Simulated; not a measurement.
Start from `S=C[CH2][GeH3]` and change one atom or group to get `C[SiH2]CC=S`.

PBE0-D4/def2-TZVP geometries, multiplicity 1. Each molecule was computed in one conformer, which needn't be the lowest.

Scalar relativity is left out up to krypton.

| property | `S=C[CH2][GeH3]` |
| --- | --- |
| LUMO energy (B3LYP/def2-TZVPP) / eV | -2.28 |
| HOMO energy (PBE0/def2-TZVPP) / eV | -6.39 |
| LUMO energy (PBE0/def2-TZVPP) / eV | -2.09 |
| size of the dipole moment (B3LYP/def2-TZVPP) / D | 2.72 |
| HOMO energy (ωB97M-V/def2-TZVPP) / eV | -8.61 |
| HOMO–LUMO gap (PBE/def2-TZVPP) / eV | 2.18 |

(1) What does the change do to each property? (An estimate is asked.)

Answers

(1) The program gave:
| property | `C[SiH2]CC=S` | shift |
| --- | --- | --- |
| LUMO energy (B3LYP/def2-TZVPP) / eV | -2.20 | 0.08 |
| HOMO energy (PBE0/def2-TZVPP) / eV | -6.33 | 0.06 |
| LUMO energy (PBE0/def2-TZVPP) / eV | -2.01 | 0.08 |
| size of the dipole moment (B3LYP/def2-TZVPP) / D | 2.98 | 0.26 |
| HOMO energy (ωB97M-V/def2-TZVPP) / eV | -8.56 | 0.05 |
| HOMO–LUMO gap (PBE/def2-TZVPP) / eV | 2.20 | 0.02 |

The zero-point energy changes by 80.5 kJ/mol with +9 modes. Dipoles are sizes alone; their direction can turn.

B3LYP here is the variant with VWN-RPA as its local correlation; programs differ in this.

Positive LUMOs are unbound, so they and the gaps depend on the basis.

Wall times of runs on species here (10 to 13 atoms): PBE0-D4/def2-TZVPP single point (2 runs), 3.7 to 5.5 s each; B97M-V/def2-TZVPP single point (2 runs), 5.5 to 10 s each; PBE0-D4/def2-TZVP relaxation (2 runs), 29 to 41 s each; PBE0-D4/def2-TZVP vibrational analysis (2 runs), 2 to 3.1 min each. They ran on 4 threads of Arm Neoverse N1 or Arm Neoverse V2 (where recorded). Some hosts were shared with other jobs. The program was a development build.
